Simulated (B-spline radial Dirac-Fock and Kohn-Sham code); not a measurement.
**Ds⁸⁵⁺: scattering cross sections and density moments**

System: darmstadtium as Ds⁸⁵⁺ in the configuration [Ar] 3d7 (predicted ground configuration).

Calculated with an atomic code on a B-spline grid, using Dirac-Fock orbitals of the configuration average with a finite nucleus.

```
Sum of ⟨r⟩                          : 1.979 bohr
Sum of ⟨r²⟩                         : 0.2241 bohr²
Sum of ⟨1/r⟩                        : 854.47 per bohr
Langevin diamagnetic susceptibility : -0.177 × 10⁻⁶ cm³/mol
Lamb shielding (α²/3)Σ⟨1/r⟩         : 15170 ppm
```

Coherent scattering is the Thomson cross section weighted by f₀², without anomalous dispersion; incoherent scattering is Klein-Nishina weighted by S. The Lamb formula is the non-relativistic shielding expression. Electron correlation is left out. A dash stands where the photon energy is too low for the impulse approximation behind that column.

| hν (keV) | coherent (b) | incoherent (b) | incoherent per electron (b) |
| --- | --- | --- | --- |
| 1 | 415.6 | – | – |
| 2 | 415.1 | – | – |
| 5 | 411.4 | – | – |
| 8.0478 | 404.5 | – | – |
| 10 | 398.5 | – | – |
| 20 | 353.5 | – | – |
| 200 | 29.03 | 7.211 | 0.288 |
| 500 | 6.210 | 6.365 | 0.255 |

Incoherent scattering overtakes coherent scattering between 200 and 500 keV.
